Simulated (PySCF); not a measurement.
Ionisation energy along the 12-electron series

Calculated with PySCF 2.14 and a two-component X2C-1e Hamiltonian (Gaussian nucleus, no Breit or QED terms), each ion in its own even-tempered basis scaled to its charge; GMP2 freezes 1s2 and drops the highest virtual spinors. Values in eV. NIST values: (m) measured, (s) semi-empirical, (t) theoretical.

```tsv
ion	configuration	GHF (spin-free)	GMP2 (spin-free)	GHF (screened spin-orbit)	GMP2 (screened spin-orbit)	NIST
Cm⁸⁴⁺	[Ne] 3s2	13377.2	13380.2	13373.7	13377.8	13350 ± 200 (t)
Cf⁸⁶⁺	[Ne] 3s2	14106.6	14109.5	14102.5	14106.6	14080 ± 240 (t)
```

(1) Fill in the row of Bk⁸⁵⁺.

## Answers

(1) configuration: [Ne] 3s2; GHF (spin-free): 13738.3; GMP2 (spin-free): 13741.2; GHF (screened spin-orbit): 13734.5; GMP2 (screened spin-orbit): 13738.6; NIST: 13720 ± 220 (t).
